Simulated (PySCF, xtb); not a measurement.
In(H)2(Me)(PH3) (CH₈InP), SMILES P.[CH3][InH2] (of its parts, which are bonded in the computed structure), neutral, multiplicity 1.

Harmonic wavenumbers (cm⁻¹) from GFN2-xTB in xtb at its own minimum, in rising order: 56, 61, 102, 128, 149, 203, 279, 358, 458, 469, 635, 660, 667, 1070, 1093, 1112, 1234, 1443, 1448, 1452, 1539, 2328, 2383, 2386, 2959, 2964, 2968.

Question: What does B3LYP-D3(BJ)/def2-SVP (PySCF 2.14.0) give at its own minimum? (Estimate from the structure and the level; the computed values follow.)

Answer: 57, 60, 75, 135, 167, 253, 326, 393, 474, 507, 608, 693, 724, 998, 1122, 1123, 1180, 1439, 1439, 1714, 1724, 2424, 2446, 2448, 3032, 3126, 3138. Paired by order, the mean absolute difference is 59 cm⁻¹ and the zero-point energies are 43.8 and 45.5 kcal/mol.
